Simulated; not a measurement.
Values are calculated unless marked as measured or tabulated.
Ionisation ladder of indium, from In XXXVII to In XLII. Each ion is in the ground configuration listed by NIST, and IE = E(next ion) - E(this ion). Level of theory: Dirac Kohn-Sham, PBE, spin-unpolarised, spherical densities, point nucleus; open shells fill j = l - 1/2 first (a radial shooting solver on a logarithmic mesh with Libxc functionals).

[
 {"species": "In XXXVII", "configuration": "[Ne] 3s2 3p1", "E (hartree)": "-4794.41564", "IE, Delta-SCF (eV)": "2397.9", "-e(HOMO) (eV)": "2359.0", "HOMO": "3p1/2", "<r> HOMO (bohr)": "0.292", "IE, NIST (eV)": "2373", "kind": "semi-emp.", "error (eV)": "+24.9"},
 {"species": "In XXXVIII", "configuration": "[Ne] 3s2", "E (hartree)": "-4706.29621", "IE, Delta-SCF (eV)": "2559.7", "-e(HOMO) (eV)": "2523.2", "HOMO": "3s1/2", "<r> HOMO (bohr)": "0.305", "IE, NIST (eV)": "2555", "kind": "semi-emp.", "error (eV)": "+4.7"},
 {"species": "In XXXIX", "configuration": "[Ne] 3s1", "E (hartree)": "-4612.23007", "IE, Delta-SCF (eV)": "2632.8", "-e(HOMO) (eV)": "2596.1", "HOMO": "3s1/2", "<r> HOMO (bohr)": "0.303", "IE, NIST (eV)": "2628.8", "kind": "semi-emp.", "error (eV)": "+4.0"},
 {"species": "In XL", "configuration": "[Ne]", "E (hartree)": "-4515.47794", "IE, Delta-SCF (eV)": "6129.0", "-e(HOMO) (eV)": "6024.7", "HOMO": "2p3/2", "<r> HOMO (bohr)": "0.111", "IE, NIST (eV)": "6126", "kind": "semi-emp.", "error (eV)": "+3.0"},
 {"species": "In XLI", "configuration": "[He] 2s2 2p5", "E (hartree)": "-4290.24044", "IE, Delta-SCF (eV)": "6339.2", "-e(HOMO) (eV)": "6233.8", "HOMO": "2p3/2", "<r> HOMO (bohr)": "0.110", "IE, NIST (eV)": "6331", "kind": "semi-emp.", "error (eV)": "+8.2"},
 {"species": "In XLII", "configuration": "[He] 2s2 2p4", "E (hartree)": "-4057.27941", "IE, Delta-SCF (eV)": "6551.4", "-e(HOMO) (eV)": "6445.0", "HOMO": "2p3/2", "<r> HOMO (bohr)": "0.109", "IE, NIST (eV)": "6554", "kind": "semi-emp.", "error (eV)": "-2.6"}
]

Reference values: NIST Atomic Spectra Database (exp. = measured, semi-emp. = semi-empirical, theory = theoretical value adopted there). The ionisation energy per charge of the ion left behind rises most, in proportion, at In XL ([Ne]), from 67.507 to 153.23 eV. Against the entries that are not theoretical the mean signed error is +0.3 % and the largest +1.0 %. Spin polarisation and multiplet splitting are left out, so open shells lie too high by an amount that depends on their filling.

Beside tabulated values, note that spin-unpolarised runs miss the spin-polarisation part of the exchange energy of open shells.

Run times: 7 timed runs behind this took 0.04 to 3.7 s of wall time each (median 0.06 s), on one thread (processor not recorded).
